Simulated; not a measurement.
One change: `N=C(N)[Se][SiH3]` becomes `N=[C](N)[InH2]`.

PBE0-D4/def2-TZVP geometries, multiplicity 1. Each molecule was computed in one conformer, which needn't be the lowest.

Elements past krypton have def2 core potentials. Scalar relativity is left out up to krypton.

```csv
property,`N=C(N)[Se][SiH3]`
LUMO energy (PBE0/def2-TZVPP) / eV,-0.45
size of the dipole moment (ωB97M-V/def2-TZVPP) / D,1.71
HOMO–LUMO gap (PBE/def2-TZVPP) / eV,4.51
HOMO–LUMO gap (PBE0/def2-TZVPP) / eV,6.55
size of the dipole moment (PBE/def2-TZVPP) / D,1.59
LUMO energy (PBE/def2-TZVPP) / eV,-1.29
```

(1) What does the change do to each property? (An estimate is asked.)

Results:

(1) The calculation gave: 
```csv
property,`N=[C](N)[InH2]`,shift
LUMO energy (PBE0/def2-TZVPP) / eV,-2.03,-1.58
size of the dipole moment (ωB97M-V/def2-TZVPP) / D,2.48,0.77
HOMO–LUMO gap (PBE/def2-TZVPP) / eV,2.53,-1.98
HOMO–LUMO gap (PBE0/def2-TZVPP) / eV,4.49,-2.06
size of the dipole moment (PBE/def2-TZVPP) / D,2.11,0.52
LUMO energy (PBE/def2-TZVPP) / eV,-2.75,-1.46
```

With PBE0 the HOMO rises by 0.48 eV and the LUMO falls by 1.58 eV, so the gap narrows by about 2.06 eV. PBE moves the HOMO by 0.53 eV and ωB97M-V by 0.43 eV. Dipoles are sizes alone; their direction can turn.

Spin–orbit coupling is left out; it splits and shifts lone-pair levels of the heavy atoms by tenths of an eV.

Positive LUMOs are unbound, so they and the gaps depend on the basis.

Wall times of runs on species here (9 to 11 atoms): PBE0-D4/def2-TZVPP single point (2 runs), 4 to 14 s each on 2 to 4 threads; B97M-V/def2-TZVPP single point, 13 s on 2 threads; PBE0-D4/def2-TZVP relaxation (2 runs), 97 s to 3.5 min each on 2 to 4 threads; PBE0-D4/def2-TZVP vibrational analysis, 3 min on 2 threads. They ran on Arm Neoverse V1 or Intel Xeon at 2.5 GHz. The hosts were shared, and the program was a development build.
